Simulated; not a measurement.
At XI, configuration [Xe] 4f14 5d7.

All-electron calculation, Dirac Kohn-Sham, BLYP, spin-unpolarised, spherical densities, finite nucleus; open shells fill j = l - 1/2 first; Fermi nuclear charge, rms radius 5.5391 fm. Program: a radial shooting solver on a logarithmic mesh with Libxc functionals.

Energy parts (hartree):
total: -22892.8158
kinetic: 26994.4985
electron-nucleus: -57782.6692
Hartree: 8306.5322
exchange-correlation: -411.1773

Orbitals (lengths in bohr, moments of r in powers of bohr):
| orbital | occ. | eigenvalue (hartree) | <r> |
|---|---|---|---|
| 1s1/2 | 2 | -3522.051 | 0.01529 |
| 2s1/2 | 2 | -642.7619 | 0.06359 |
| 2p1/2 | 2 | -618.7147 | 0.05195 |
| 2p3/2 | 4 | -523.1473 | 0.06125 |
| 3s1/2 | 2 | -161.1730 | 0.1653 |
| 3p1/2 | 2 | -150.2008 | 0.1559 |
| 3p3/2 | 4 | -128.6534 | 0.1728 |
| 3d3/2 | 4 | -110.6606 | 0.1497 |
| 3d5/2 | 6 | -106.1277 | 0.1548 |
| 4s1/2 | 2 | -42.32953 | 0.3630 |
| 4p1/2 | 2 | -37.49923 | 0.3630 |
| 4p3/2 | 4 | -32.10921 | 0.3979 |
| 4d3/2 | 4 | -24.24618 | 0.3994 |
| 4d5/2 | 6 | -23.23956 | 0.4104 |
| 4f5/2 | 6 | -12.98740 | 0.4129 |
| 4f7/2 | 8 | -12.74681 | 0.4187 |
| 5s1/2 | 2 | -12.38880 | 0.7780 |
| 5p1/2 | 2 | -10.62595 | 0.8168 |
| 5p3/2 | 4 | -9.46020 | 0.8917 |
| 5d3/2 | 4 | -6.84907 | 1.012 |
| 5d5/2 | 3 | -6.67367 | 1.037 |

The highest occupied level is 5d5/2 at -181.60 eV. For comparison, the ionisation energy in NIST's Atomic Spectra Database is 192 eV (theoretical). In exact Kohn-Sham theory the highest level is minus the ionisation energy, but local and semilocal functionals leave it too shallow, through self-interaction and a potential that decays too fast; potentials with the right tail come closer. The electron density at the nucleus is 3.504e+06 e/bohr^3. Summed over all electrons, <r^2> = 21.34 bohr^2, which gives a Langevin (diamagnetic) susceptibility term of -16.9 x 10^-6 cm^3/mol. The density falls to 0.001 e/bohr^3 at r = 2.35 bohr.

Beside tabulated values, note that spin-unpolarised runs miss the spin-polarisation part of the exchange energy of open shells.

The run behind this took 0.17 s of wall time on one thread (processor not recorded).
